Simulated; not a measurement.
Coupled-cluster diagnostics for the cluster Al6As.

Geometry of the doublet (PBE0-D4/def2-SVP):

Cartesian coordinates in Å:
```
As 1.3006 0.7127 -0.5325
Al -0.6569 0.2321 -1.9981
Al 0.9053 -1.7294 -0.8199
Al 0.2577 -0.7444 1.4811
Al 1.1140 2.0024 1.8432
Al -1.2106 1.0992 0.3723
Al -1.7101 -1.5726 -0.3461
```

Correlated methods freeze 39 core orbitals; core or outer-core shells of As are correlated, in sets that lack core-valence functions. Another isomer (doublet) lies 0.04 eV lower at PBE0-D4/def2-TZVP; other spin states weren't run for this one.

Task: Estimate the CCSD(T) correlation energy, the shares of MP2 and (T), T1 and the reference's ⟨S²⟩ for: charge 0, doublet, own geometry in def2-SVP; and the rough time on 4 threads of Arm Neoverse V2 on a shared host.

Result: 
```json
{"state": "charge 0, doublet, own geometry", "basis": "def2-SVP", "correlation (eV)": "-18.321", "MP2 share (%)": "88.0", "(T) share (%)": "8.0", "T1": "0.074", "⟨S²⟩ (pure)": "2.11 (0.75)", "wall time": "44 s", "remarks": "large T1, spin-contaminated"}
```
Customary marks for T1 are 0.02 (closed shells), 0.045 (open shells) and about 0.05 (3d metals). T1 exceeds 0.02 in 1 of 1 rows and 0.045 in 1; the higher it lies, the less the single-reference result can be trusted.
